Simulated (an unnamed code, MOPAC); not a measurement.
Molecule: RbF (charge 0, singlet). SMILES: [F][Rb]
Geometry: optimised at B3LYP-D3(BJ)/def2-TZVP (unnamed code).

Unscaled harmonic wavenumbers (cm⁻¹) in rising order, each level at its own minimum reached from this structure; the order of modes can differ between levels, and a negative number is imaginary. B3LYP-D3(BJ)/def2-TZVP (unnamed code): 364.

PM3 (MOPAC): 350. Zero-point energy 0.5 against 0.5 kcal/mol.

HF/3-21G (unnamed code): 330. Zero-point energy 0.5 against 0.5 kcal/mol.
